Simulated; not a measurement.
Values are calculated unless marked as measured or tabulated.
All-electron atom: At31+ in [Kr] 4d10 4f8 (the NIST ground configuration). Code: a radial shooting solver on a logarithmic mesh with Libxc functionals. Model: Dirac Kohn-Sham, PBE, spin-unpolarised, spherical densities, finite nucleus; open shells fill j = l - 1/2 first; Fermi nuclear charge, rms radius 5.5391 fm.

Unscreened Slater integrals over Kohn-Sham orbitals (hartree). Large and small components are both included.

| integral | value |
|---|---|
| F0(4f7/2,4f7/2) | 2.4537 |
| F2(4f7/2,4f7/2) | 1.2910 |
| F4(4f7/2,4f7/2) | 0.84016 |
| F6(4f7/2,4f7/2) | 0.61391 |
| F0(4f7/2,4f5/2) | 2.4666 |
| F2(4f7/2,4f5/2) | 1.2959 |
| F4(4f7/2,4f5/2) | 0.84293 |
| G2(4f7/2,4f5/2) | 1.2856 |
| G4(4f7/2,4f5/2) | 0.83652 |
| G6(4f7/2,4f5/2) | 0.61121 |
| F0(4f7/2,4d5/2) | 2.3724 |
| F2(4f7/2,4d5/2) | 1.1863 |
| F4(4f7/2,4d5/2) | 0.77115 |
| G1(4f7/2,4d5/2) | 1.2628 |
| G3(4f7/2,4d5/2) | 0.85521 |
| G5(4f7/2,4d5/2) | 0.62351 |
| F0(4f7/2,4d3/2) | 2.4019 |
| F2(4f7/2,4d3/2) | 1.2056 |
| G3(4f7/2,4d3/2) | 0.87486 |
| G5(4f7/2,4d3/2) | 0.63625 |
| F0(4f5/2,4f5/2) | 2.4798 |
| F2(4f5/2,4f5/2) | 1.3012 |
| F4(4f5/2,4f5/2) | 0.84598 |
| F0(4f5/2,4d5/2) | 2.3837 |
| F2(4f5/2,4d5/2) | 1.1869 |
| F4(4f5/2,4d5/2) | 0.76995 |
| G1(4f5/2,4d5/2) | 1.2530 |
| G3(4f5/2,4d5/2) | 0.84895 |
| G5(4f5/2,4d5/2) | 0.61902 |
| F0(4f5/2,4d3/2) | 2.4137 |
| F2(4f5/2,4d3/2) | 1.2069 |
| G1(4f5/2,4d3/2) | 1.3010 |
| G3(4f5/2,4d3/2) | 0.87639 |
| F0(4d5/2,4d5/2) | 2.3334 |
| F2(4d5/2,4d5/2) | 1.1916 |
| F4(4d5/2,4d5/2) | 0.80755 |
| F0(4d5/2,4d3/2) | 2.3601 |
| F2(4d5/2,4d3/2) | 1.2024 |
| G2(4d5/2,4d3/2) | 1.1953 |
| G4(4d5/2,4d3/2) | 0.81025 |
| F0(4d3/2,4d3/2) | 2.3882 |
| F2(4d3/2,4d3/2) | 1.2153 |

The calculation behind this took 0.11 s of wall time on one thread (processor not recorded).
